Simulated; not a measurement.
A set of 12 reactions (ligand exchange), with CCSD(T)/CBS values in kJ/mol:

```json
{"reaction": "`CNB(C)N` + HCl → `CNB(C)Cl` + NH₃", "ΔE": "-15.7"}
{"reaction": "`N[SiH](Cl)Cl` + CH₃OH → `CO[SiH](Cl)Cl` + NH₃", "ΔE": "-51.0"}
{"reaction": "`F[SiH](Cl)Cl` + CH₃SH → `CS[SiH](Cl)Cl` + H–F", "ΔE": "73.8"}
{"reaction": "`CS[SiH](F)Cl` + CH₃OH → `CO[SiH](F)SC` + HCl", "ΔE": "-11.0"}
{"reaction": "`[SiH3][SiH2][InH2]` + `BNCC` → `BN([SiH3])CC` + `[SiH3][InH2]`", "ΔE": "-21.6"}
{"reaction": "`[SiH3]S[SiH2]Cl` + `CCCO` → `CCCO[SiH3]` + `S[SiH2]Cl`", "ΔE": "-24.7"}
{"reaction": "`BN[SiH](C)Cl` + NH₃ → `C[SiH](N)Cl` + `BN`", "ΔE": "-8.8"}
{"reaction": "`[CH3][Mo]([OH])(=[S])=[S]` + `CNC` → `C[N](C)[Mo]([OH])(=[S])=[S]` + CH₄", "ΔE": "-103.3"}
{"reaction": "`N[SiH](Cl)Cl` + H–F → `N[SiH](F)Cl` + HCl", "ΔE": "-47.6"}
{"reaction": "`O[Si]1(Cl)CO1` + H–F → `F[Si]1(Cl)CO1` + H₂O", "ΔE": "-29.3"}
{"reaction": "`C#C[O][AlH][CH3]` + `C[SiH2]N` → `[CH3][AlH][NH][SiH2]C` + `C#CO`", "ΔE": "51.9"}
{"reaction": "`C=C[Si](O)(Cl)O[SiH3]` + NH₃ → `C=C[Si](N)(O)Cl` + `O[SiH3]`", "ΔE": "70.5"}
```

Isolated molecules relaxed with PBE0-D4/def2-TZVP; ΔE leaves out vibrations. CBS: MP2 limit from def2 TZ/QZ plus the TZ coupled-cluster correction, frozen cores. This one scheme is used for every species. DFT in def2-TZVPP. B3LYP here is the variant with VWN-RPA as its local correlation; programs differ in this. Elements past krypton have def2 core potentials. For In, Mo outer-core shells are correlated without core-valence functions, which leaves a few kJ/mol of doubt a bond. One conformer a species, not always the lowest.

(1) Give the mean, mean absolute and largest difference (level minus CCSD(T)/CBS, kJ/mol) for: PBE-D4, r2SCAN-D4, PBE0-D4, B3LYP-D4, ωB97X-V, ωB97M-V, B2PLYP, PBE0, MP2/def2-TZVPP, SCS-MP2/def2-TZVPP, CCSD/def2-TZVPP, CCSD(T)/def2-TZVPP, MP2/def2-QZVPP, HF/CBS(def2). (An estimate is asked.)

The largest T1 diagnostic in the set is 0.025, for `[CH3][Mo]([OH])(=[S])=[S]` (customary mark 0.02).

CCSD(T)/CBS is a level of theory with its own doubt, and the functionals carry their triple-zeta basis error, so these figures describe this set and don't rank the functionals.

Answers

(1) The program gave:
```
             level  mean  mean absolute  largest
            PBE-D4   1.7            6.9     20.8
         r2SCAN-D4   0.3            3.3      9.1
           PBE0-D4   2.5            5.4     15.5
          B3LYP-D4  -0.4            3.0      4.6
           ωB97X-V   0.8            2.9      8.2
           ωB97M-V   0.6            3.1     10.4
            B2PLYP  -0.7            4.2     13.7
              PBE0   3.4            6.1     18.6
    MP2/def2-TZVPP  -2.8            3.7    -22.7
SCS-MP2/def2-TZVPP  -2.4            4.0    -11.6
   CCSD/def2-TZVPP   0.3            4.2     11.6
CCSD(T)/def2-TZVPP  -0.8            2.2      5.8
    MP2/def2-QZVPP  -2.4            4.2    -22.3
      HF/CBS(def2)   2.2           14.0     38.3
```

Wall-clock times of runs on species here (2 to 15 atoms): PBE-D4/def2-TZVPP single point (39 runs), 0.2 to 10 s each on 2 to 4 threads, plus one NVIDIA H100 GPU for 4 of the runs; r2SCAN-D4/def2-TZVPP single point (39 runs), 0.45 to 12 s each on 2 to 4 threads, plus one NVIDIA H100 GPU for 4 of the runs; B97M-V/def2-TZVPP single point (32 runs), 0.45 to 22 s each on 2 to 4 threads, plus one NVIDIA H100 GPU for one of the runs; CCSD(T)/def2-QZVPP single point (9 runs), 0.75 to 87 s each on 2 to 4 threads; PBE0-D4/def2-TZVP relaxation (39 runs), 0.65 s to 3.7 min each on 2 to 4 threads, plus one NVIDIA H100 GPU for 5 of the runs; PBE0-D4/def2-TZVP vibrational analysis (32 runs), 0.8 s to 8.4 min each on 2 to 4 threads, plus one NVIDIA H100 GPU for 2 of the runs. They ran on various AMD EPYC, Arm Neoverse and Intel Xeon processors (where recorded). Some hosts and some GPUs were shared, so the times are rough. The program was a development build.
